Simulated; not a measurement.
Program: an electronic-structure code. Geometries: PBE0-D4/def2-TZVP. ΔE: electronic, gas phase. CBS: MP2 limit from def2 TZ/QZ plus the TZ coupled-cluster correction, frozen cores. DFT in def2-TZVPP. B3LYP here is the variant with VWN-RPA as its local correlation; programs differ in this. Scalar relativity is left out up to krypton. One conformer a species, not always the lowest.

`CC[CH2][ZnH]` + `C[SiH2]N` → `C[SiH2][NH][ZnH]` + propane  (ligand exchange at a Zn–C bond)

| level | ΔE (kJ/mol) | difference from CCSD(T)/CBS |
| --- | --- | --- |
| r2SCAN-D4 | -72.4 | 0.6 |
| ωB97X-V | -71.8 | 1.2 |
| B2PLYP | -72.9 | 0.1 |
| PBE | -63.7 | 9.3 |
| B3LYP | -69.2 | 3.8 |
| HF/def2-TZVPP | -80.8 | -7.8 |
| CCSD/def2-TZVPP | -74.5 | -1.5 |
| CCSD(T)/def2-TZVPP | -73.7 | -0.7 |
| HF/def2-QZVPP | -82.4 | -9.4 |
| MP2/CBS(def2) | -73.6 | -0.6 |
| CCSD(T)/CBS | -73.0 | 0 |

Largest T1 diagnostic among the species: 0.014.

In def2-TZVPP, CCSD(T) changes the Hartree–Fock value by +7.1 kJ/mol (the triples alone add +0.8 kJ/mol) and MP2 by +6.5 kJ/mol.

Wall-clock times of runs on species here (10 to 12 atoms): PBE0-D4/def2-TZVPP single point (4 runs), 2.3 to 3.7 s each; PBE0-D4/def2-TZVP vibrational analysis (3 runs), 96 s to 2.6 min each. They ran on 2 to 4 threads of Arm Neoverse V1 or Intel Xeon Platinum 8488C (where recorded). Some hosts were shared, and the program was a development build.
